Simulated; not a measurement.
Neutral californium inside a hard spherical wall (all orbitals vanish at R), configuration held at [Rn] 5f10 7s2 and not refilled when levels cross. Calculated with a radial shooting solver on a logarithmic mesh with Libxc functionals: scalar-relativistic Kohn-Sham, LDA (Slater exchange, VWN5 correlation), spin-polarised, spherical densities, finite nucleus; open shells are filled with parallel spins first (spin-orbit coupling, left out, can overturn this in heavy ions); Fermi nuclear charge, rms radius 5.84 fm (estimated from 0.836 A^(1/3) + 0.57 fm). Eigenvalues in eV for spin up, with the zero of energy where the potential of the charges vanishes at infinity; a dash marks a level that is unbound or too diffuse for the functional's potential to be trusted. A positive occupied level is held by the wall or, in an anion where self-interaction has pushed it up, behind a barrier. The pressure on the wall is -dE/dV.

R (bohr)  E (hartree)  kinetic (hartree)    e(6s)    e(6p)   e(5f)   e(7s)  e(6d, empty)  e(7p, empty)  pressure (GPa)
free      -32897.2027          39751.003  -57.226  -24.999  -5.154  -4.254        -1.102        -0.957               0
15        -32897.2027          39751.003  -57.225  -24.998  -5.153  -4.253        -1.099        -0.937        < 0.0001
10        -32897.2010          39751.021  -57.118  -24.892  -5.048  -4.164        -0.970        -0.578          0.0391
8         -32897.1904          39751.103  -56.729  -24.510  -4.665  -3.792        -0.544         0.346           0.447
7         -32897.1695          39751.233  -56.238  -24.033  -4.179  -3.240         0.003         1.514            1.57
6         -32897.1125          39751.534  -55.336  -23.173  -3.284  -2.016         1.065         3.885            5.93
5         -32896.9461          39752.314  -53.627  -21.583  -1.556   0.925         3.246         9.124            26.2
4         -32896.3657          39754.921  -49.821  -18.073   2.446   9.237         8.517        22.513             159
3         -32893.5405          39767.127  -38.733   -6.776  14.894  39.824        25.611        65.410            1600
2.5       -32888.1379          39788.668  -24.396   10.016  31.132  85.858        50.198        123.75            6610
1.5       -32802.5507          40084.303   132.41   210.19  161.57  542.43        308.31        645.88          285000

Cost: 11 timed runs behind this took 0.27 to 0.35 s of wall time each (median 0.31 s), on one thread (processor not recorded).
